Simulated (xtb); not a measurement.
xtb input (GFN2-xTB):

```bash
xtb mol.xyz --gfn 2 --sp --chrg 0 --uhf 1
```
mol.xyz:
```
4

Hf     0.00000000    -0.00000000     0.00000000
F      1.89646118    -0.21731765    -0.11965424
F     -0.91429806    -0.45298493     1.61770603
F     -0.98216312     0.67030258    -1.49805179
```

Output:

```
-----------------------------------------------------------
     |                   =====================                   |
     |                           x T B                           |
     |                   =====================                   |
     |                         S. Grimme                         |
     |          Mulliken Center for Theoretical Chemistry        |
     |                    University of Bonn                     |
      -----------------------------------------------------------

   xtb is free software: you can redistribute it and/or modify it under
   the terms of the GNU Lesser General Public License as published by
   the Free Software Foundation, either version 3 of the License, or
   (at your option) any later version.

   xtb is distributed in the hope that it will be useful,
   but WITHOUT ANY WARRANTY; without even the implied warranty of
   MERCHANTABILITY or FITNESS FOR A PARTICULAR PURPOSE.  See the
   GNU Lesser General Public License for more details.

   Cite this work as:
   * C. Bannwarth, E. Caldeweyher, S. Ehlert, A. Hansen, P. Pracht,
     J. Seibert, S. Spicher, S. Grimme, WIREs Comput. Mol. Sci., 2020, 11,
     e01493. DOI: 10.1002/wcms.1493

   for GFN2-xTB:
   * C. Bannwarth, S. Ehlert and S. Grimme., J. Chem. Theory Comput., 2019,
     15, 1652-1671. DOI: 10.1021/acs.jctc.8b01176
   for GFN1-xTB:
   * S. Grimme, C. Bannwarth, P. Shushkov, J. Chem. Theory Comput., 2017,
     13, 1989-2009. DOI: 10.1021/acs.jctc.7b00118
   for GFN0-xTB:
   * P. Pracht, E. Caldeweyher, S. Ehlert, S. Grimme, ChemRxiv, 2019, preprint.
     DOI: 10.26434/chemrxiv.8326202.v1
   for GFN-FF:
   * S. Spicher and S. Grimme, Angew. Chem. Int. Ed., 2020, 59, 15665-15673.
     DOI: 10.1002/anie.202004239

   for ALPB and GBSA implicit solvation:
   * S. Ehlert, M. Stahn, S. Spicher, S. Grimme, J. Chem. Theory Comput.,
     2021, 17, 4250-4261. DOI: 10.1021/acs.jctc.1c00471

   for ddCOSMO and CPCM-X implicit solvation:
   * M. Stahn, S. Ehlert, S. Grimme, J. Phys. Chem. A,
     2023, XX, XXXX-XXXX. DOI: 10.1021/acs.jpca.3c04382

   for DFT-D4:
   * E. Caldeweyher, C. Bannwarth and S. Grimme, J. Chem. Phys., 2017,
     147, 034112. DOI: 10.1063/1.4993215
   * E. Caldeweyher, S. Ehlert, A. Hansen, H. Neugebauer, S. Spicher,
     C. Bannwarth and S. Grimme, J. Chem. Phys., 2019, 150, 154122.
     DOI: 10.1063/1.5090222
   * E. Caldeweyher, J.-M. Mewes, S. Ehlert and S. Grimme, Phys. Chem. Chem. Phys.
     2020, 22, 8499-8512. DOI: 10.1039/D0CP00502A

   for sTDA-xTB:
   * S. Grimme and C. Bannwarth, J. Chem. Phys., 2016, 145, 054103.
     DOI: 10.1063/1.4959605

   in the mass-spec context:
   * V. Asgeirsson, C. Bauer and S. Grimme, Chem. Sci., 2017, 8, 4879.
[...]
        18                         -0.2293998              -6.2423
       ...                                ...                  ...
        21                          0.2371611               6.4535
      -------------------------------------------------------------
                  HL-Gap            0.0345084 Eh            0.9390 eV
             Fermi-level           -0.4058748 Eh          -11.0444 eV

 SCC (total)                   0 d,  0 h,  0 min,  0.007 sec
 SCC setup                      ...        0 min,  0.000 sec (  1.884%)
 Dispersion                     ...        0 min,  0.000 sec (  0.685%)
 classical contributions        ...        0 min,  0.000 sec (  0.354%)
 integral evaluation            ...        0 min,  0.001 sec ( 15.251%)
 iterations                     ...        0 min,  0.004 sec ( 65.743%)
 molecular gradient             ...        0 min,  0.001 sec ( 14.408%)
 printout                       ...        0 min,  0.000 sec (  1.300%)

         :::::::::::::::::::::::::::::::::::::::::::::::::::::
         ::                     SUMMARY                     ::
         :::::::::::::::::::::::::::::::::::::::::::::::::::::
         :: total energy             -15.839302960421 Eh    ::
         :: gradient norm              0.042562768155 Eh/a0 ::
         :: HOMO-LUMO gap              0.939022316049 eV    ::
         ::.................................................::
         :: SCC energy               -15.851359212500 Eh    ::
         :: -> isotropic ES            0.053077130994 Eh    ::
         :: -> anisotropic ES          0.001639262198 Eh    ::
         :: -> anisotropic XC         -0.001838542478 Eh    ::
         :: -> dispersion             -0.001567123099 Eh    ::
         :: repulsion energy           0.012056252079 Eh    ::
         :: add. restraining           0.000000000000 Eh    ::
         :: total charge              -0.000000000485 e     ::
         :::::::::::::::::::::::::::::::::::::::::::::::::::::

           -------------------------------------------------
          |                Property Printout                |
           -------------------------------------------------

    * Orbital Energies and Occupations

         #    Occupation            Energy/Eh            Energy/eV
      -------------------------------------------------------------
         1        2.0000           -0.8890285             -24.1917
         2        2.0000           -0.8753706             -23.8200
         3        2.0000           -0.8753706             -23.8200
         4        2.0000           -0.5896485             -16.0452
         5        2.0000           -0.5572587             -15.1638
         6        2.0000           -0.5351333             -14.5617
Note: The following floating-point exceptions are signalling: IEEE_UNDERFLOW_FLAG IEEE_DENORMAL
normal termination of xtb
         7        2.0000           -0.5351333             -14.5617
         8        2.0000           -0.5297591             -14.4155
         9        2.0000           -0.5297591             -14.4155
        10        2.0000           -0.5286584             -14.3855
        11        2.0000           -0.5286583             -14.3855
        12        2.0000           -0.5276672             -14.3586
        13        1.0000           -0.3765607             -10.2467 (HOMO)
        14                         -0.3420522              -9.3077 (LUMO)
        15                         -0.3420522              -9.3077
        16                         -0.3105755              -8.4512
        17                         -0.3105755              -8.4512
        18                         -0.2293998              -6.2423
        19                         -0.0737299              -2.0063
        20                          0.2371611               6.4535
        21                          0.2371611               6.4535
      -------------------------------------------------------------
                  HL-Gap            0.0345084 Eh            0.9390 eV
             Fermi-level           -0.4058748 Eh          -11.0444 eV

     #   Z          covCN         q      C6AA      α(0)
     1  72 Hf       1.912     0.896   594.646    66.846
     2   9 F        0.637    -0.299    12.337     4.145
     3   9 F        0.637    -0.299    12.337     4.145
     4   9 F        0.637    -0.299    12.337     4.145

 Mol. C6AA /au·bohr⁶  :       1129.646329
 Mol. C8AA /au·bohr⁸  :     146987.284682
 Mol. α(0) /au        :         79.280947

Wiberg/Mayer (AO) data.
largest (>0.10) Wiberg bond orders for each atom

 ---------------------------------------------------------------------------
     #   Z sym  total        # sym  WBO       # sym  WBO       # sym  WBO
 ---------------------------------------------------------------------------
     1  72 Hf   3.118 --     3 F    1.039     2 F    1.039     4 F    1.039
     2   9 F    1.191 --     1 Hf   1.039
     3   9 F    1.191 --     1 Hf   1.039
     4   9 F    1.191 --     1 Hf   1.039
 ---------------------------------------------------------------------------

Topologies differ in total number of bonds
Writing topology from bond orders to xtbtopo.mol

molecular dipole:
                 x           y           z       tot (Debye)
 q only:       -0.000      -0.000       0.000
   full:       -0.000      -0.000       0.000       0.000
molecular quadrupole (traceless):
                xx          xy          yy          xz          yz          zz
 q only:       -2.783       1.050       4.731       0.376       2.738      -1.948
  q+dip:       -3.174       1.198       5.397       0.428       3.123      -2.222
   full:       -3.753       1.417       6.381       0.506       3.693      -2.627

           -------------------------------------------------
          | TOTAL ENERGY              -15.839302960421 Eh   |
          | GRADIENT NORM               0.042562768155 Eh/α |
          | HOMO-LUMO GAP               0.939022316049 eV   |
           -------------------------------------------------

------------------------------------------------------------------------
------------------------------------------------------------------------
 total:
 SCF:
```
